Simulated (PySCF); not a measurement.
Li(OtBu) (C4H9LiO), SMILES C(C)(C)([O][Li])C. Atoms are numbered in the order given.

```xyz
15

Li     0.0000     0.0000     2.8482
O      0.0000     0.0000     1.2680
C      0.0000     0.0000    -0.1107
C      1.2562    -0.7253    -0.6288
C     -1.2562    -0.7253    -0.6288
C      0.0000     1.4506    -0.6288
H      1.3030    -0.7523    -1.7307
H      1.2670    -1.7612    -0.2523
H      2.1588    -0.2166    -0.2523
H     -1.2670    -1.7612    -0.2523
H     -1.3030    -0.7523    -1.7307
H     -2.1588    -0.2166    -0.2523
H      0.8918     1.9779    -0.2523
H     -0.8918     1.9779    -0.2523
H      0.0000     1.5046    -1.7307
```
Charge 0, spin multiplicity 1.

Coordinates come from a ωB97X-D3(BJ)/def2-SVP optimisation. The isomer is the one that the SMILES or the coordinates give; other isomers of the formula were not compared.

Calculation: CAM-B3LYP/def2-TZVP run with PySCF.

ESP charges are fitted to the potential on shells at 1.4 to 2.0 van der Waals radii. Atomic charges (e):

```
atom  meta-Löwdin  ESP fit    IAO
----  -----------  -------  -----
Li1          0.82     0.87   0.91
O2          -0.96    -1.37  -1.04
C3           0.30     1.44   0.29
C4          -0.33    -0.72  -0.42
C5          -0.33    -0.72  -0.42
C6          -0.33    -0.68  -0.42
H7           0.09     0.12   0.12
H8           0.10     0.14   0.12
H9           0.10     0.14   0.12
H10          0.10     0.14   0.12
H11          0.09     0.12   0.12
H12          0.10     0.14   0.12
H13          0.10     0.13   0.12
H14          0.10     0.13   0.12
H15          0.09     0.11   0.12
```
